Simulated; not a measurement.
The same path of C$_{2}$H$_{4}$ClFOSi (10 atoms, charge 0, multiplicity 1) was run twice with different band settings. Lost on the way: Si6–H10. Made: O5–H10.

The calculation used an electronic-structure code, RKS PBE-D4/def2-SVP.

Relaxed end points:

```xyz
10
Properties=species:S:1:pos:R:3
F -1.805 -0.336 0.325
C -0.496 -0.060 0.020
C 0.267 -1.320 -0.293
Cl -0.347 -2.121 -1.791
O -0.375 0.996 -0.915
Si 0.240 1.547 0.611
H 1.338 -1.092 -0.451
H 0.162 -2.040 0.541
H -0.609 2.541 1.332
H 1.709 1.834 0.623
```

```xyz
10
Properties=species:S:1:pos:R:3
F -1.741 -0.054 0.224
C -0.388 0.109 0.271
C 0.327 -1.173 -0.079
Cl 0.340 -1.468 -1.887
O -0.010 1.181 -0.628
Si 0.573 1.447 1.346
H 1.387 -1.141 0.233
H -0.180 -2.032 0.398
H -0.710 2.281 1.523
H 0.486 0.800 -1.398
```

Common settings: movable images 5; climbing image yes; optimiser quadratic models (default); start path through a guess of the saddle point; force threshold 0.03 eV/Å; iteration limit 60; end points relaxed.

| run | spring |
| --- | --- |
| 1 | 5.0 eV/Å² |
| 2 | 0.5 eV/Å² |

Question: What does each run give, and how far can it be trusted?

Answer: Run 1: converged after 10 iterations, highest image 2.097 eV above the first end. A vibrational analysis at the climbing image gives one clearly imaginary mode, 1321i cm⁻¹: a first-order saddle point.
Run 2: converged after 11 iterations, highest image 2.097 eV above the first end. Another band between the same ends (5 images) ends at a top of the same energy, where a vibrational analysis finds 1 clearly imaginary mode.
The orbitals stay closed-shell, which can raise the energy where a bond breaks towards radicals; this wasn't checked here.

Wall times: PBE-D4/def2-SVP relaxation (2 runs, 10 atoms), 7.5 to 12 s each; PBE-D4/def2-SVP vibrational analysis, 28 s; PBE-D4/def2-SVP path search (2 runs, 10 atoms), 41 to 45 s each. They ran on 2 threads of AMD EPYC 9R45 (Zen 5). Launch command: `dft run input.yaml --threads 2 --pin off --max-ram 3072MiB --backend cpu --events-out ev --progress --plain --runs-dir out`. Each time covers all that its run computed. The hosts were shared with other jobs. The program was a development build.
